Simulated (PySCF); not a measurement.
Species: C7H16N2Si.
Structure used (PBE0-D3(BJ)/def2-SVP), in Å, numbered top down from 1:
```
atom  x, y, z in Å
C1     3.2882   -0.8447    1.1714
C2     2.1401   -1.3142    0.6835
C3     1.4314   -0.7735   -0.5229
N4    -0.0058   -0.5997   -0.3375
N5    -0.6100   -1.8092   -0.1457
C6    -1.8563   -1.9882   -0.3651
C7    -2.8632   -1.0435   -0.9387
Si8   -0.5800    0.9757    0.2531
C9     0.6779    1.7264    1.4260
C10   -0.8771    2.1863   -1.1532
H11    3.7998    0.0097    0.7140
H12    3.7668   -1.2955    2.0450
H13    1.6400   -2.1687    1.1531
H14    1.5845   -1.4600   -1.3751
H15    1.8684    0.1922   -0.8265
H16   -2.1955   -3.0116   -0.1563
H17   -3.5413   -1.5960   -1.6070
H18   -2.3721   -0.2507   -1.5227
H19   -3.4882   -0.5616   -0.1701
H20   -1.8420    0.7101    1.0024
H21    0.2670    2.6588    1.8463
H22    0.9096    1.0424    2.2552
H23    1.6236    1.9760    0.9214
H24   -1.6536    1.8411   -1.8515
H25    0.0510    2.3341   -1.7285
H26   -1.1852    3.1676   -0.7575
```

Computed with PySCF at PBE0/pcSseg-1, non-relativistic, on one gas-phase PBE0-D3(BJ)/def2-SVP geometry that isn't relaxed in the solvent. The solvent is an IEF-PCM continuum (van der Waals radii × 1.2). Only the electrostatic response of the medium enters.

Gas phase at PBE0/pcSseg-1: HOMO -5.79 eV, LUMO 0.27 eV, dipole 1.75 D.

What does the continuum do to the energy, the frontier levels and the dipole at PBE0/pcSseg-1 in acetone and dimethylsulfoxide?

```
          solvent      ε  E(solvent) − E(gas) (kcal/mol)  polarisation term (kcal/mol)  distortion of the solute (kcal/mol)  HOMO (eV)  LUMO (eV)  dipole (D)
          acetone  20.49                           -4.63                         -5.36                                 0.73      -5.88       0.19        2.50
dimethylsulfoxide  46.83                           -4.89                         -5.72                                 0.83      -5.89       0.18        2.55
```

The first energy column is the sum of the next two and covers electrostatics alone. From acetone to dimethylsulfoxide the lowering changes by a factor 1.06, Onsager's factor (ε − 1)/(2ε + 1) by 1.04 and ε itself by 2.3.

Which radius a makes the point-dipole formula ΔE = −[(ε − 1)/(2ε + 1)]·μ²/a³ give the value in dimethylsulfoxide, with the gas-phase dipole?

μ = 0.688 au and |ΔE| = 0.00780 Eh give a = 1.63 Å; the farthest nucleus lies 4.48 Å from the centroid of the nuclei, so such a sphere wouldn't even hold the nuclei. The formula assumes a rigid point dipole at the centre of a sphere.

Give the dipole vector in the frame of the coordinates (D, pointing from negative to positive charge), gas and dimethylsulfoxide.

Gas (-0.66, 1.54, -0.50), solvent (-0.83, 2.27, -0.80). Its length changes by +46 % and its direction by 3°.

Which ESP-fitted charges (PBE0/pcSseg-1) respond most in acetone (means over atoms taken as equivalent)?

```
   atoms                   environment  gas (e)  solvent (e)  change
      N5                  C=N nitrogen   -0.468       -0.533  -0.065
      C3  sp3 carbon bound to nitrogen   -0.588       -0.637  -0.049
     Si8                   SiH silicon   +0.874       +0.920  +0.046
  C9/C10              Si-methyl carbon   -0.822       -0.856  -0.034
      C1          terminal =CH2 carbon   -0.583       -0.605  -0.022
 H14/H15            methylene hydrogen   +0.214       +0.236  +0.022
     H11              vinylic hydrogen   +0.215       +0.234  +0.019
     H20                 Si–H hydrogen   -0.164       -0.177  -0.013
      N4        silicon-bound nitrogen   +0.058       +0.069  +0.011
     H12              vinylic hydrogen   +0.198       +0.208  +0.010
H21 (×6)               methyl hydrogen   +0.194       +0.204  +0.010
      C6                    C=N carbon   +0.227       +0.234  +0.007
```

Which Mayer bond orders change most in acetone?

| bond | length (Å) | gas | solvent | change |
| --- | --- | --- | --- | --- |
| N5–C6 | 1.278 | 1.891 | 1.877 | -0.014 |
| C6–C7 | 1.495 | 1.028 | 1.038 | +0.010 |
| Si8–C10 | 1.879 | 0.962 | 0.971 | +0.009 |
| C2–C3 | 1.500 | 1.023 | 1.014 | -0.009 |
| N4–Si8 | 1.778 | 0.773 | 0.765 | -0.008 |
| N4–N5 | 1.366 | 1.028 | 1.022 | -0.006 |
| C3–H15 | 1.103 | 0.950 | 0.945 | -0.005 |
| C7–H17 | 1.101 | 0.954 | 0.949 | -0.005 |

How do the nuclear quadrupole coupling constants eQVzz/h respond in acetone?

```json
{"nucleus": "14N at N4", "Q (barn)": "0.02044", "gas (MHz)": "-5.70", "solvent (MHz)": "-5.69", "η gas": "0.50", "η solvent": "0.52"}
{"nucleus": "14N at N5", "Q (barn)": "0.02044", "gas (MHz)": "-5.86", "solvent (MHz)": "-5.70", "η gas": "0.13", "η solvent": "0.16"}
```

Run times: 3 timed runs behind this (PBE0/pcSseg-1 NMR shielding; inputs of 26 atoms) took 60 to 66 s of wall time each, on one thread of Arm Neoverse V2. The hosts were shared, so the times are rough.
